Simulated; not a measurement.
Results of a calculation; reference values are marked as such.
Bk, configuration [Xe] 4f14 5d10 5f9 6s1.5 6p6 7s2 7p0.5 (fractional occupations, a model configuration). Code: a radial shooting solver on a logarithmic mesh with Libxc functionals. Model: scalar-relativistic Kohn-Sham, LDA (Slater exchange, Perdew-Wang correlation), spin-polarised, spherical densities, finite nucleus; open shells are filled with parallel spins first (spin-orbit coupling, left out, can overturn this in heavy ions); Fermi nuclear charge, rms radius 5.82 fm (estimated from 0.836 A^(1/3) + 0.57 fm).

Unscreened Slater integrals over Kohn-Sham orbitals (eV). They are taken over the spin-up orbitals. Empty in this configuration: 6d.

integral     value
F0(7p,7p)   4.3572
F2(7p,7p)   2.3298
F0(7p,7s)   5.0902
G1(7p,7s)   2.5748
F0(7p,5f)   5.6933
F2(7p,5f)  0.73244
G2(7p,5f)  0.17557
G4(7p,5f)  0.15473
F0(7p,6p)   5.6022
F2(7p,6p)   1.0477
G0(7p,6p)  0.16431
G2(7p,6p)  0.22231
F0(7p,6d)   5.2535
F2(7p,6d)   1.9634
G1(7p,6d)   1.5432
G3(7p,6d)   1.0433
F0(7s,7s)   6.6315
F0(7s,5f)   8.4419
G3(7s,5f)  0.46916
F0(7s,6p)   8.2024
G1(7s,6p)  0.79370
F0(7s,6d)   7.1647
G2(7s,6d)   2.9449
F0(5f,5f)   20.761
F2(5f,5f)   10.185
F4(5f,5f)   6.6098
F6(5f,5f)   4.8387
F0(5f,6p)   16.644
F2(5f,6p)   7.3580
G2(5f,6p)   4.9278
G4(5f,6p)   3.6103
F0(5f,6d)   10.490
F2(5f,6d)   3.0334
F4(5f,6d)   1.5481
G1(5f,6d)   1.7294
G3(5f,6d)   1.2553
G5(5f,6d)  0.93382
F0(6p,6p)   14.804
F2(6p,6p)   8.0653
F0(6p,6d)   10.062
F2(6p,6d)   4.2726
G1(6p,6d)   4.3832
G3(6p,6d)   2.7143
F0(6d,6d)   8.1090
F2(6d,6d)   4.0558
F4(6d,6d)   2.6191

Derived for the open shells (J is the average intra-shell exchange parameter used in DFT+U). 5f: F4/F2 = 0.649, F6/F2 = 0.475, J = (286 F2 + 195 F4 + 250 F6)/6435 = 0.8410 eV. 7p: J = F2/5 = 0.4660 eV.

Time and hardware: the calculation behind this took 0.36 s of wall time on one thread of Arm Neoverse V2. The host was shared, so the time is rough.
